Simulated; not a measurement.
Consider the formal exchange of groups at the Si–Si bond: `C[SiH](F)[SiH2]S` + `[CH3][GaH2]` → `[CH3][GaH][SiH2]S` + `C[SiH2]F`.

Gas-phase electronic energies from the program, PBE0-D4/def2-TZVP geometries. CCSD(T)/CBS adds triple-zeta CCSD(T) − MP2 to the extrapolated MP2 energy (def2 sets, frozen cores). Functionals use def2-TZVPP. For Ga outer-core shells are correlated without core-valence functions, which leaves a few kJ/mol of doubt a bond. Scalar relativity is left out up to krypton. One conformer a species, not always the lowest. Close contacts that the SMILES don't draw, and that count in the energies: S···Ga 2.84 Å in `[CH3][GaH][SiH2]S`.

`C[SiH](F)[SiH2]S`:

```xyz
12

C     1.583   -1.067   -0.281
Si    0.651   -0.045    0.959
F     0.093   -1.008    2.120
Si   -1.164    1.075   -0.023
S    -2.213   -0.396   -1.180
H     2.002   -0.420   -1.057
H     0.929   -1.795   -0.765
H     2.406   -1.602    0.200
H     1.550    0.945    1.612
H    -2.055    1.694    0.995
H    -0.654    2.163   -0.903
H    -3.128    0.454   -1.678
```

`[CH3][GaH2]`:

```xyz
7

C    -0.242   -0.109    0.865
Ga    0.284    0.096   -1.018
H    -0.657    0.840    1.222
H    -1.003   -0.878    1.003
H     0.620   -0.337    1.496
H     1.635    0.817   -1.386
H    -0.637   -0.429   -2.181
```

`[CH3][GaH][SiH2]S`:

Z-matrix (Å, degrees):
```
C
Ga 1 1.967
H 1 1.091 2 110.8
H 1 1.090 2 111.6 3 -121.7
H 1 1.094 2 109.2 3 118.8
Si 2 2.364 1 119.6 3 131.6
S 2 2.844 1 108.8 3 78.2
H 2 1.572 1 124.2 3 -39.0
H 6 1.487 2 120.1 1 6.7
H 6 1.488 2 128.5 1 166.4
H 7 1.344 2 83.2 1 -146.2
```

`C[SiH2]F`:

Z-matrix (Å, degrees):
```
C
Si 1 1.853
H 1 1.094 2 110.1
H 1 1.092 2 111.0 3 -119.6
H 1 1.092 2 111.1 3 119.7
F 2 1.604 1 109.4 3 179.8
H 2 1.485 1 111.5 3 61.3
H 2 1.485 1 111.5 3 -61.7
```

```
            species  PBE energy (Eh)
 `C[SiH](F)[SiH2]S`      -1118.89986
      `[CH3][GaH2]`      -1965.60165
`[CH3][GaH][SiH2]S`      -2654.23465
         `C[SiH2]F`       -430.27736
```

Work out ΔE.

ΔE = (-2654.23465) + (-430.27736) − (-1118.89986) − (-1965.60165) = -0.01050 Eh = -27.6 kJ/mol. CCSD(T)/CBS gives -27.5 kJ/mol.

Largest T1 diagnostic among the species: 0.013.

In def2-TZVPP, CCSD(T) changes the Hartree–Fock value by −19.7 kJ/mol (the triples alone add −3.6 kJ/mol) and MP2 changes it by −22.9 kJ/mol. From PBE to PBE0 (25 % exact exchange), in def2-TZVPP and without D4, ΔE moves by +3.3 kJ/mol.

Wall times of runs on species here (7 to 12 atoms): PBE0-D4/def2-TZVPP single point (4 runs), 1.6 to 4.3 s each on 2 to 4 threads; PBE0-D4/def2-TZVP relaxation (4 runs), 9.5 to 65 s each on 2 to 4 threads; PBE0-D4/def2-TZVP vibrational analysis (2 runs), 51 to 59 s each on 2 threads; CCSD(T)/def2-TZVPP single point (4 runs), 1.9 s to 2.5 min each on 2 to 4 threads, plus one NVIDIA H100 GPU for one of the runs. They ran on various AMD EPYC, Arm Neoverse and Intel Xeon processors (where recorded). Some hosts and some GPUs were shared with other jobs. The program was a development build.
